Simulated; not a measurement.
Species: Co IX. Configuration: [Ar] 3d1.

Calculated with a radial shooting solver on a logarithmic mesh with Libxc functionals: Dirac Kohn-Sham, HCTH/407, spin-unpolarised, spherical densities, finite nucleus; open shells fill j = l - 1/2 first; Fermi nuclear charge, rms radius 3.7875 fm.

Energy parts (hartree):
total: -1372.51929
kinetic: 1393.58805
electron-nucleus: -3160.41511
Hartree: 448.67572
exchange-correlation: -54.36795

Orbitals (lengths in bohr, moments of r in powers of bohr; <r^-3> diverges for s and p1/2):
| orbital | occ. | eigenvalue (hartree) | <r^4> | <r^2> | <r^-3> |
|---|---|---|---|---|---|
| 1s1/2 | 2 | -285.6585 | 0.00004656 | 0.004254 | - |
| 2s1/2 | 2 | -40.09253 | 0.01020 | 0.07658 | - |
| 2p1/2 | 2 | -35.74486 | 0.007464 | 0.06070 | - |
| 2p3/2 | 4 | -35.19960 | 0.007815 | 0.06226 | 536.0 |
| 3s1/2 | 2 | -9.94732 | 0.5223 | 0.5852 | - |
| 3p1/2 | 2 | -8.59261 | 0.5824 | 0.6043 | - |
| 3p3/2 | 4 | -8.50653 | 0.6019 | 0.6147 | 85.23 |
| 3d3/2 | 1 | -6.31956 | 0.6821 | 0.6106 | 10.57 |
| 3d5/2 | 0 | -6.30633 | 0.6878 | 0.6135 | 10.40 |
| 4s1/2 | 0 | -3.97552 | 11.18 | 2.829 | - |
| 4p1/2 | 0 | -3.53476 | 13.84 | 3.128 | - |
| 4p3/2 | 0 | -3.51351 | 14.15 | 3.164 | 21.08 |

The highest occupied level is 3d3/2 at -171.96 eV. The electron density at the nucleus is 1.721e+04 e/bohr^3. The density falls to 0.001 e/bohr^3 at r = 1.93 bohr.

Run on one thread of a shared host, so times are rough (AMD EPYC 7R43 64-Core Processor): 0.08 s of CPU time, 0.08 s wall, 19 iterations on 2189 mesh points.
